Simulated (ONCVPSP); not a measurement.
How hard is this potassium ONCV potential?

```json
{"Element": "potassium", "Generator": "ONCVPSP 4.0.1", "Type": "optimised norm-conserving Vanderbilt (ONCV)", "Functional": "LDA (Perdew-Zunger)", "Relativity": "fully relativistic", "Frozen core": "[Ar]", "Valence charge": "1", "Reference configuration": "4s0.75 4p0.25", "Partial waves": "4s: rc 3.35 bohr, ncon 4, nbas 7, qcut 1.5 1/bohr, 2 projectors, debl 1.6 Ha; 4p: rc 3.35 bohr, ncon 3, nbas 6, qcut 2.1 1/bohr, 1 projector; d scattering state at 0.19 Ha: rc 3.40 bohr, ncon 5, nbas 10, qcut 2.8 1/bohr, 1 projector", "Local potential": "polynomial inside 2.30 bohr (lpopt 3, dvloc0 -1 Ha)", "Core correction": "Teter function fitted to the true core (icmod 2), fcfact 0.35"}
```

Open shells are filled in proportion to 2j + 1.

**Question.** For each optimised wave give the share of its norm inside rc, the residual kinetic energy above qcut (Ha) and the cutoffs (Ha) for errors of 10, 1, 0.1 and 0.01 mHa per electron.

**Answer.**

```json
{"wave": "4s", "norm inside rc": "0.210", "residual KE": "1.9e-03", "10 mHa": "0.5", "1 mHa": "1.5", "0.1 mHa": "6.6", "0.01 mHa": "9.5"}
{"wave": "s projector 2", "norm inside rc": "0.227", "residual KE": "2.4e-01", "10 mHa": "4.7", "1 mHa": "10.1", "0.1 mHa": "12.6", "0.01 mHa": "14.0"}
{"wave": "4p j=3/2", "norm inside rc": "0.056", "residual KE": "1.1e-04", "10 mHa": "0.2", "1 mHa": "0.3", "0.1 mHa": "2.5", "0.01 mHa": "11.7"}
{"wave": "4p j=1/2", "norm inside rc": "0.057", "residual KE": "9.9e-05", "10 mHa": "0.2", "1 mHa": "0.3", "0.1 mHa": "2.1", "0.01 mHa": "11.2"}
{"wave": "d projector 1 j=5/2", "norm inside rc": "0.339", "residual KE": "1.8e-02", "10 mHa": "4.5", "1 mHa": "28.3", "0.1 mHa": "33.2", "0.01 mHa": "36.9"}
{"wave": "d projector 1 j=3/2", "norm inside rc": "0.550", "residual KE": "1.1e-02", "10 mHa": "4.0", "1 mHa": "24.7", "0.1 mHa": "32.1", "0.01 mHa": "35.0"}
```

The occupied waves need 1.5 Ha and 6.6 Ha for 1 and 0.1 mHa. The cutoffs count occupied waves only; projector 1 of the d channel, the hardest unoccupied one, needs 28 Ha at the loose tolerance. Note: no bound ghost flagged; GHOST(+) flagged for s at 30.6 eV.

Timing: the ONCVPSP run behind this took 4.5 s (wall time) on one thread (processor not recorded).
